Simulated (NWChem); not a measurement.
|  | SMILES | formula | geometry optimised at |
|---|---|---|---|
| A | FC1=C(F)CC1 | C4H4F2 | PBE0/def2-SVP |
| B | [AlH2][O]C | CH5AlO | PBE0/def2-SVP |
| C | [TiH3][Br] | TiH3Br | PBE0/def2-SVP |
| D | [OH][Pb][F] | PbHOF, singlet | PBE0/def2-SVP |

Problem. Rank by dipole moment, lowest first, as NWChem gives it at revPBE/def2-SVP; def2 core potentials past Kr. Flexible species stand in one conformer each, which need not be the lowest.

Solution. C (0.12 D), B (0.98 D), A (1.72 D), D (2.41 D)
